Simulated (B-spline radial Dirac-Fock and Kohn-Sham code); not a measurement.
# Rn⁷¹⁺: scattering cross sections and density moments

System: radon as Rn⁷¹⁺ in the configuration 1s2 2s2 2p6 3s2 3p3.

Input file task.json (cfg lists n, l and occupation; rrms is the nuclear radius in fm):

```json
{"items": [{
  "Z": 86,
  "q": 71,
  "cfg": [[1, 0, 2], [2, 0, 2], [2, 1, 6], [3, 0, 2], [3, 1, 3]],
  "A": 222,
  "rrms": 5.6915,
  "do": ["scatter"],
  "s": [0.0, 0.05, 0.1, 0.15, 0.2, 0.25, 0.3, 0.35, 0.4, 0.45, 0.5, 0.6, 0.7, 0.8, 0.9, 1.0, 1.1, 1.2, 1.4, 1.6, 1.8, 2.0, 2.5, 3.0, 3.5, 4.0, 5.0, 6.0],
  "pz": [0, 0.1, 0.2, 0.3, 0.4, 0.5, 0.6, 0.8, 1.0, 1.2, 1.4, 1.6, 1.8, 2.0, 2.5, 3.0, 4.0, 5.0, 7.0, 10.0, 15.0, 20.0, 30.0, 40.0, 60.0, 100.0],
  "hv_scatter": [2000, 17479.3, 30000, 50000, 100000, 200000, 500000, 1000000]
}]}
```

Launch: `python xray_run.py task.json out`

Model: relativistic Hartree-Fock (Dirac-Fock) wave functions, averaged over the configuration. Program: a radial finite-basis atomic code.

- Sum of ⟨r⟩: 1.248 bohr
- Sum of ⟨r²⟩: 0.1651 bohr²
- Sum of ⟨1/r⟩: 464.44 per bohr
- Langevin diamagnetic susceptibility: -0.131 × 10⁻⁶ cm³/mol
- Lamb shielding (α²/3)Σ⟨1/r⟩: 8244 ppm

Coherent scattering is the Thomson cross section weighted by f₀², without anomalous dispersion; incoherent scattering is Klein-Nishina weighted by S. The Lamb formula is the non-relativistic shielding expression. Electron correlation is left out. A dash stands where the photon energy is too low for the impulse approximation behind that column.

```tsv
hν (keV)	coherent (b)	incoherent (b)	incoherent per electron (b)
2	149.4	–	–
17.4793	128.9	–	–
30	102.0	–	–
50	68.07	2.809	0.187
100	31.36	4.049	0.270
200	11.04	4.523	0.302
500	2.323	3.902	0.260
1000	0.6361	3.029	0.202
```

Incoherent scattering overtakes coherent scattering between 200 and 500 keV.

Values without a named source are computed, but for edge energies of neutral atoms, which are taken from tables.
